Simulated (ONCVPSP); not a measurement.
**Ranking ONCV potentials for polonium (Po)**

All share these settings but for the change named:

```json
{
  "Element": "Po",
  "Generator": "ONCVPSP 4.0.1",
  "Type": "optimised norm-conserving Vanderbilt (ONCV)",
  "Functional": "PBE",
  "Relativity": "scalar-relativistic",
  "Frozen core": "[Kr] 4d10 4f14",
  "Valence charge": "24",
  "Reference configuration": "5s2 5p6 5d10 6s2 6p4",
  "Partial waves": "5s+6s: rc 1.45 bohr, ncon 4, nbas 7, qcut 8.4 1/bohr, 2 projectors; 5p+6p: rc 1.15 bohr, ncon 4, nbas 7, qcut 11.7 1/bohr, 2 projectors; 5d: rc 1.15 bohr, ncon 3, nbas 8, qcut 11.6 1/bohr, local",
  "Local potential": "the d channel",
  "Core correction": "polynomial model core, fcfact 0.35"
}
```

Cutoff: the first of the cutoffs (Ha) at which the residual kinetic energy of the hardest occupied pseudo-wave falls to 1 and 0.1 mHa per electron; the density cutoff is not measured.

The base gives 53 Ha.

Of 7 variants that were run, those that failed, showed a ghost or another fault, or gave nearly equal values are left out.

A variant can come out equal or close to the base.

Problem. Rank these variants from softest to hardest (loose cutoff).
A. all radii but the core radius scaled by about 1.10 (s 1.60, p 1.26, d 1.26 bohr)
B. all radii but the core radius scaled by about 1.32 (s 1.92, p 1.52, d 1.52 bohr)
C. all radii but the core radius scaled by about 0.85 (s 1.22, p 0.98, d 0.98 bohr)

Solution. B (41 Ha), A (48 Ha), C (59 Ha).

Cost: 4 timed runs behind this took 4.8 to 5.1 s of wall time each, on one thread (processor not recorded).
